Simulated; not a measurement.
An input meant for Ga₇P₆H₂₀⁻, a cluster cut from zinc blende GaP (hydrogen-capped) (charge -1, singlet; atoms displaced at random, 0.15 Å in each coordinate).

```yaml
crystal:
  periodic: [false, false, false]
  atoms:
    - {symbol: Ga, position_ang: [0.968714, -3.616497, 0.680829]}
    - {symbol: Ga, position_ang: [-2.743632, 2.876557, -1.772367]}
    - {symbol: Ga, position_ang: [0.774599, -0.649200, -2.301557]}
    - {symbol: Ga, position_ang: [-2.088710, -0.686057, 0.423226]}
    - {symbol: Ga, position_ang: [0.625561, -0.525632, 3.536014]}
    - {symbol: Ga, position_ang: [0.763518, 1.948913, 0.172336]}
    - {symbol: Ga, position_ang: [3.627471, -0.766054, 0.479481]}
    - {symbol: P, position_ang: [-3.321648, 0.564227, -1.217844]}
    - {symbol: P, position_ang: [-0.689666, -1.980876, -1.023576]}
    - {symbol: P, position_ang: [2.126150, -1.717648, 1.774248]}
    - {symbol: P, position_ang: [-0.319740, 3.246234, -1.422611]}
    - {symbol: P, position_ang: [2.119588, 0.479676, -0.483170]}
    - {symbol: P, position_ang: [-0.683087, 0.762798, 1.752475]}
    - {symbol: H, position_ang: [1.847736, -4.419480, -0.317566]}
    - {symbol: H, position_ang: [-0.342844, -4.300657, 1.664955]}
    - {symbol: H, position_ang: [-3.567257, 3.701474, -0.387981]}
    - {symbol: H, position_ang: [-3.298894, 2.953203, -3.197648]}
    - {symbol: H, position_ang: [1.608778, -1.511882, -3.422207]}
    - {symbol: H, position_ang: [-0.175105, 0.692854, -2.942924]}
    - {symbol: H, position_ang: [-3.276939, -1.681933, 1.184536]}
    - {symbol: H, position_ang: [-0.483813, -1.269219, 4.355418]}
    - {symbol: H, position_ang: [1.279137, 0.546881, 4.327016]}
    - {symbol: H, position_ang: [1.554421, 3.299506, 1.476751]}
    - {symbol: H, position_ang: [4.369942, -1.743750, -0.033223]}
    - {symbol: H, position_ang: [4.524815, 0.367075, 1.450620]}
    - {symbol: H, position_ang: [-2.956350, -0.020878, -2.689877]}
    - {symbol: H, position_ang: [-4.543814, 0.438509, -1.117945]}
    - {symbol: H, position_ang: [-1.302573, -2.761800, -1.432139]}
    - {symbol: H, position_ang: [2.461463, -2.723425, 3.237394]}
    - {symbol: H, position_ang: [0.017456, 3.051178, -2.282681]}
    - {symbol: H, position_ang: [-0.496664, 4.474976, -1.278355]}
    - {symbol: H, position_ang: [2.800483, 1.189254, -1.542902]}
    - {symbol: H, position_ang: [-1.497178, 1.334850, 2.641754]}
basis:
  gaussian: {orbitals: cc-pVDZ}
total_charge: -1
hamiltonian: {xc: {name: wB97X-D}, pseudopotentials: {relativity: scalar}}
accuracy: high
output: {forces: true}
```

```sh
$ dft run in.yaml --threads 2 --pin off --events-out ev --progress --plain --max-ram 32768MiB --backend cuda --devices 0, --max-vram 18GiB
```

(1) Predict how the program answers.

## Answers

(1) The program refused the input. The method's name isn't one that the program takes here.
```
Error: YAML parse error: error: line 40 column 19: hamiltonian.xc: no functional is named "wB97X-D"; the names, which are not case-sensitive, are SVWN5, SPW92, PBE, PBE0, PBEsol, revPBE, revPBE0, RPBE, rPW86-PBE, HSE06, wPBEh, LC-wPBE, HISS, HF, BLYP, B3LYP, B3LYP5, BHLYP, CAM-B3LYP, r2SCAN, r2SCANh, r2SCAN0, r2SCAN50, B97, wB97, wB97X, wB97X-V, B97M-V, wB97M-V, B2PLYP, B2GP-PLYP, PBE0-DH, PBE-QIDH
38 |   gaussian: {orbitals: cc-pVDZ}
39 | total_charge: -1
40 | hamiltonian: {xc: {name: wB97X-D}, pseudopotentials: {relativity: scalar}}
41 | accuracy: high
42 | output: {forces: true}
```

Time and hardware: the run behind this (33 atoms in its input) lasted 0.05 s of wall time on one NVIDIA H100 GPU, with 2 threads of AMD EPYC 7R13. The host and GPU were shared with other jobs. The program was a development build.
